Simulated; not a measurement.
Reactions of C2H4SSi (`SC1=C[SiH2]1`).

Gas-phase electronic energies from the program, PBE0-D4/def2-TZVP geometries. CBS: MP2 limit from def2 TZ/QZ plus the TZ coupled-cluster correction, frozen cores. This one scheme is used for every species, atoms too. DFT in def2-TZVPP. No spin–orbit coupling; open shells (•) take unrestricted orbitals. Spin–orbit coupling would lower the free atoms: a little for C, S, Si. Bonds to Ge are less sure, by a few kJ/mol each and by 10 to 20 or more in all where they break to atoms, as the def2 sets lack core-valence functions. Scalar relativity is left out up to krypton. Each species was taken in one conformer, which may not be the lowest.

| reaction | MP2/CBS(def2) (eV) | B2PLYP (eV) | HF/CBS(def2) (eV) | CCSD(T)/CBS(def2) (eV) |
| --- | --- | --- | --- | --- |
| `SC1=C[SiH2]1` → `C#C[SiH2]S` | -1.15 | -1.13 | -1.38 | -1.15 |
| `SC1=C[SiH2]1` → 2 C• + 4 H• + S• + Si• | 30.04 | 29.12 | 20.98 | 29.45 |
| `SC1=C[SiH2]1` → `[SiH3]C#CS` | -0.17 | -0.24 | -0.39 | -0.16 |
| `SC1=C[SiH2]1` + `[NH2][GeH3]` → `[GeH3][NH]C1=C[SiH2]1` + H₂S | -0.03 | -0.05 | -0.10 | -0.06 |
| `SC1=C[SiH2]1` → `S=C1C[SiH2]1` | 0.37 | 0.31 | 0.51 | 0.33 |
| `SC1=C[SiH2]1` + `OCF` → `FCOC1=C[SiH2]1` + H₂S | 0.44 | 0.34 | 0.26 | 0.35 |
| `SC1=C[SiH2]1` → `C1=CS[SiH2]1` | -1.51 | -1.43 | -1.49 | -1.50 |

Largest T1 diagnostic: 0.017, for `S=C1C[SiH2]1`.

Wall times of runs on species here (3 to 12 atoms): PBE0-D4/def2-TZVPP single point (10 runs), 0.25 to 6 s each; PBE0-D4/def2-TZVP vibrational analysis (9 runs), 2.9 s to 4.1 min each. They ran on 2 to 4 threads of various Arm Neoverse and Intel Xeon processors (where recorded). Some hosts were shared, so the times are rough. The program was a development build.
